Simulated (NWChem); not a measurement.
System: Al₂Br₄Cl₂; SMILES of its parts [Cl][Al]([Br])[Br].[Cl][Al]([Br])[Br]

Input file for NWChem:

```
start job
memory heap 200 mb stack 900 mb global 1100 mb
geometry units angstroms
  Al     1.575906     0.004918    -0.004532
  Al    -1.575907    -0.004418     0.004531
  Cl    -0.004641     1.560249    -0.004417
  Br     2.624716     0.023133     1.980531
  Br     2.613278    -0.007618    -1.995719
  Cl     0.004628    -1.560249     0.004417
  Br    -2.613220    -0.011850     1.995774
  Br    -2.624774    -0.003665    -1.980586
end
basis spherical
  * library def2-svp
end
dft
  xc pbe0
  iterations 150
  semidirect filesize 400000000
end
driver
  maxiter 120
end
task dft optimize
```

Not confirmed as a minimum by frequencies.

The level has its own optimisation.

**Question.** Predict the main results of this run. (PBE0/def2-SVP.) Quantities: r Al–Cl (Å); r Al–Br (Å).

**Answer.** The r Al–Cl (Å) comes out as 2.292 and the r Al–Br (Å) is 2.237.
